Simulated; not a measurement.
**Telling isomers of FH3InOSi apart by their spectra**

These gas-phase data were calculated for one isomer of FH3InOSi at PBE0-D3(BJ)/def2-SVP (harmonic, unscaled wavenumbers; equilibrium rotational constants with average atomic masses):

```
rotational constants            : 5.215, 1.737, 1.346 GHz
all wavenumbers above 1500 cm⁻¹ : 3320, 2251, 2195
```

Candidates:

(1) `O[SiH2][In][F]`, a doublet
(2) `F[SiH2][O][InH]`, a doublet

Question: Which candidate do the data belong to?

Answer: Candidate (1). The band at 3320 cm⁻¹ lies where the O–H stretch is expected; (2) has no mode between 3300 and 4000 cm⁻¹.

The same quantities for all candidates:

|  | rotational constants (GHz) | wavenumbers above 1500 cm⁻¹ | E above the lowest, PBE0-D3(BJ)/def2-SVP (kcal/mol) |
| --- | --- | --- | --- |
| (1) | 5.215, 1.737, 1.346 | 3320, 2251, 2195 | 13.7 |
| (2) | 9.99, 1.174, 1.064 | 2255, 2251, 1506 | 0.0 |

Each candidate is one conformer. Open shells are spin-unrestricted. Atoms past krypton carry core potentials. Programs: an electronic-structure code.

Time and hardware: 4 timed runs behind this (inputs of 7 atoms) needed 26 to 88 s of wall time each, on 2 threads of Intel Xeon 6975P-C (Granite Rapids). The hosts were shared, so the times are rough. The program was a development build.
